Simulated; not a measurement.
All-electron atom: Pu X in [Hg] 5f3 6p2 (the NIST ground configuration).

All-electron calculation, scalar-relativistic Kohn-Sham, r2SCAN, spin-unpolarised, spherical densities, finite nucleus; meta-GGA in the generalised Kohn-Sham scheme; Fermi nuclear charge, rms radius 5.8948 fm. Program: a radial shooting solver on a logarithmic mesh with Libxc functionals.

Energy parts (eV):
| part | energy |
|---|---|
| total | -803632.14 |
| kinetic | 952557.98 |
| electron-nucleus | -2030150.04 |
| Hartree | 287189.66 |
| exchange-correlation | -13229.75 |

Orbitals (lengths in bohr, moments of r in powers of bohr; r(90%) holds 90 % of the orbital's charge):
\begin{tabular}{lrrrrrr}
orbital & occ. & eigenvalue (eV) & <r> & <1/r> & <r^2> & r(90%) \\ \hline
1s & 2 & -122441.8 & 0.01322 & 127.4 & 0.0002464 & 0.0245 \\
2s & 2 & -23226.74 & 0.05548 & 30.08 & 0.003668 & 0.0868 \\
2p & 6 & -19182.12 & 0.05199 & 24.83 & 0.003317 & 0.0851 \\
3s & 2 & -6017.298 & 0.1431 & 11.08 & 0.02347 & 0.210 \\
3p & 6 & -4896.376 & 0.1478 & 9.607 & 0.02538 & 0.221 \\
3d & 10 & -3950.749 & 0.1347 & 8.880 & 0.02120 & 0.208 \\
4s & 2 & -1656.643 & 0.3092 & 4.837 & 0.1078 & 0.442 \\
4p & 6 & -1289.388 & 0.3335 & 4.240 & 0.1263 & 0.481 \\
4d & 10 & -928.1288 & 0.3458 & 3.828 & 0.1375 & 0.511 \\
4f & 14 & -550.0594 & 0.3402 & 3.485 & 0.1351 & 0.525 \\
5s & 2 & -469.8613 & 0.6395 & 2.193 & 0.4566 & 0.901 \\
5p & 6 & -354.7733 & 0.7174 & 1.896 & 0.5766 & 1.02 \\
5d & 10 & -234.0626 & 0.8274 & 1.600 & 0.7743 & 1.20 \\
6s & 2 & -164.7436 & 1.305 & 1.022 & 1.889 & 1.82 \\
6p & 2 & -130.7122 & 1.501 & 0.8729 & 2.496 & 2.10 \\
5f & 3 & -120.3870 & 1.088 & 1.181 & 1.365 & 1.64 \\
\end{tabular}

The highest occupied level is 5f at -120.39 eV. The density falls to 0.001 e/bohr^3 at r = 2.78 bohr. Summed over all electrons, <r^2> = 29.66 bohr^2, which gives a Langevin (diamagnetic) susceptibility term of -23.5 x 10^-6 cm^3/mol.

Cost: the calculation behind this took 0.21 s of wall time on one thread (processor not recorded).
